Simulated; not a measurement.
A set of 12 reactions (redistribution), with CCSD(T)/CBS values in kJ/mol:

```
                                                                                     reaction     ΔE
  `C#C[SiH](F)Cl` + `[SiH3][SiH2][SiH2][GeH3]` → `F[SiH](Cl)[SiH2][SiH3]` + `C#C[SiH2][GeH3]`   20.3
                                `O[Si](Cl)(Br)Br` + `CO[SiH]` → `CO[Si](O)(Cl)Br` + `[SiH]Br`  -20.7
                    `[NH2][AlH][Cl]` + `B[NH][AlH][O]C` → `B[NH][AlH][Cl]` + `C[O][AlH][NH2]`    3.2
                  `O[SiH2]N[SiH2]Cl` + `C[SiH2][GeH3]` → `O[SiH2][SiH2][GeH3]` + `CN[SiH2]Cl`  154.9
`[CH3][SnH]([OH])[SH]` + `[OH][In]([OH])[Br]` → `[CH3][SnH]([OH])[Br]` + `[OH][In]([OH])[SH]`   -6.0
                          `CBCOC` + `C=[C](Br)[AlH][CH3]` → `C=C(Br)BC` + `CO[CH2][AlH][CH3]`   16.4
                                          `CBCOC` + `NC[O][SbH2]` → `CBOCN` + `CO[CH2][SbH2]`  -98.9
                               `CO[Si](S)(Cl)OC` + `C[SiH2]O` → `CO[SiH](S)Cl` + `COC[SiH2]O`  222.5
                        `C#C[SiH](F)Cl` + `C[SiH2]C(F)Cl` → `C#C[SiH](F)F` + `C[SiH2]C(Cl)Cl`  -75.6
               `C[S][Al]([F])[F]` + `CN[Si](F)(F)OC` → `C[NH][Al]([F])[F]` + `CO[Si](F)(F)SC`   28.7
                               `O[BH][GeH3]` + `FB([SiH3])Br` → `OBB(F)[SiH3]` + `[GeH3][Br]`   39.5
      `[SiH3][SbH][SiH3]` + `F/C=[C](\F)[AlH2]` → `F/[C]([AlH2])=C\[SiH3]` + `[F][SbH][SiH3]`  -69.1
```

Program: an electronic-structure code. Geometries: PBE0-D4/def2-TZVP. ΔE: electronic, gas phase. CCSD(T)/CBS adds triple-zeta CCSD(T) − MP2 to the extrapolated MP2 energy (def2 sets, frozen cores). This one scheme is used for every species. Double bonds are as drawn, so ΔE can hold a change between cis and trans. DFT in def2-TZVPP. B3LYP here is the variant with VWN-RPA as its local correlation; programs differ in this. Elements past krypton have def2 core potentials. For Br, Ge, In, Sb, Sn outer-core shells are correlated without core-valence functions, which leaves a few kJ/mol of doubt a bond. Scalar relativity is left out up to krypton. Each species was taken in one conformer, which may not be the lowest. Close contacts that the SMILES don't draw, and that count in the energies: H···Al 1.99 Å in `B[NH][AlH][Cl]`.

**Question.** Give the mean, mean absolute and largest difference (level minus CCSD(T)/CBS, kJ/mol) for: PBE-D4, r2SCAN-D4, PBE0-D4, B3LYP-D4, ωB97M-V, B2PLYP, r2SCAN, PBE0, HF/def2-TZVPP, MP2/def2-TZVPP, SCS-MP2/def2-TZVPP, CCSD/def2-TZVPP, SCS-MP2/def2-QZVPP, HF/CBS(def2). (Best estimate.)

**Answer.** Computed: 
| level | mean | mean absolute | largest |
| --- | --- | --- | --- |
| PBE-D4 | -0.7 | 8.5 | -22.9 |
| r2SCAN-D4 | 1.4 | 3.4 | 13.3 |
| PBE0-D4 | 0.3 | 6.1 | 19.1 |
| B3LYP-D4 | -1.2 | 3.8 | 10.1 |
| ωB97M-V | 0.8 | 2.6 | 10.8 |
| B2PLYP | -0.7 | 2.4 | -7.1 |
| r2SCAN | 1.3 | 3.3 | 13.8 |
| PBE0 | -0.1 | 6.3 | 17.4 |
| HF/def2-TZVPP | -1.0 | 8.3 | -28.7 |
| MP2/def2-TZVPP | 1.6 | 3.9 | 8.7 |
| SCS-MP2/def2-TZVPP | -0.1 | 2.0 | 5.1 |
| CCSD/def2-TZVPP | 0.0 | 2.8 | 7.2 |
| SCS-MP2/def2-QZVPP | -0.3 | 2.6 | 6.5 |
| HF/CBS(def2) | -1.5 | 8.8 | -29.9 |

The largest T1 diagnostic in the set is 0.016, for `[OH][In]([OH])[SH]` (customary mark 0.02).

CCSD(T)/CBS is a level of theory with its own doubt, and the functionals carry their triple-zeta basis error, so these figures describe this set and don't rank the functionals.

Wall-clock times of runs on species here (3 to 14 atoms): PBE-D4/def2-TZVPP single point (46 runs), 0.75 to 14 s each on 2 to 8 threads, plus one NVIDIA H100 GPU for 4 of the runs; B3LYP-D4/def2-TZVPP single point (46 runs), 1.1 to 21 s each on 2 to 8 threads, plus one NVIDIA H100 GPU for 4 of the runs; B97M-V/def2-TZVPP single point (29 runs), 2.7 to 22 s each on 2 to 8 threads; MP2/def2-QZVPP single point (41 runs), 4.4 to 42 s each on 2 to 8 threads, plus one NVIDIA H100 GPU for 5 of the runs; PBE0-D4/def2-TZVP relaxation (46 runs), 4.6 s to 2.9 min each on 2 to 8 threads, plus one NVIDIA H100 GPU for 6 of the runs; PBE0-D4/def2-TZVP vibrational analysis (28 runs), 13 s to 4.4 min each on 2 to 8 threads, plus one NVIDIA H100 GPU for one of the runs. They ran on various AMD EPYC, Arm Neoverse and Intel Xeon processors (where recorded). Some hosts and some GPUs were shared, and the program was a development build.
